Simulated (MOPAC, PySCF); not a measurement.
C₂H₄OSi, SMILES `O=C[C][SiH3]` (lower singlet), neutral singlet in the gas phase. This singlet lies 0.14 eV below the relaxed triplet at the level frozen-core SC-NEVPT2@CASSCF(2e,2o)/cc-pVTZ.

Cartesian coordinates (Å):
```xyz
8

O      1.7033    -1.0360    -0.2334
C      1.7630     0.2782    -0.1846
C      0.4862     0.2078     0.0102
Si    -1.2881    -0.0635     0.2638
H      2.6143     0.9401    -0.2871
H     -1.8691     1.2948     0.4114
H     -1.5259    -0.8641     1.4901
H     -1.8838    -0.7573    -0.9047
```
Charge 0, spin multiplicity 1.

All levels are single points at this geometry (PBE0-D3(BJ)/def2-TZVP); Pople sets use spherical d functions. Orbital energies aren't observables, and empty levels follow the basis.

```
level                           HOMO (eV)  LUMO (eV)  gap (eV)  dipole (D)  vertical IE, Delta-SCF (eV)
------------------------------  ---------  ---------  --------  ----------  ---------------------------
PBE-D3(BJ)/def2-TZVP in PySCF       -5.02      -2.56      2.46        1.80                            –
PBE0-D3(BJ)/def2-TZVP in PySCF      -6.31      -1.45      4.86        2.01                            –
B3LYP/6-311+G** in PySCF            -6.14      -1.80      4.34        2.21                            –
B3LYP/6-31G* in PySCF               -5.69      -1.23      4.46        2.05                         8.34
B3LYP/LANL2DZ in PySCF              -5.91      -1.52      4.38        2.42                            –
BP86/6-31G* in PySCF                -4.72      -2.23      2.49        1.85                            –
PBE/6-31G* in PySCF                 -4.61      -2.14      2.47        1.82                         8.23
SVWN5/6-31G* in PySCF               -4.73      -2.36      2.37        1.86                         8.41
HF/3-21G in PySCF                   -9.12       3.30     12.41        2.76                            –
HF/STO-3G in PySCF                  -6.20       8.27     14.47        1.87                            –
AM1 in MOPAC                        -9.47       0.09      9.55        2.17                            –
PM6 in MOPAC                        -9.37      -0.79      8.57        2.02                            –
PM7 in MOPAC                        -9.31      -0.10      9.21        2.16                            –
```
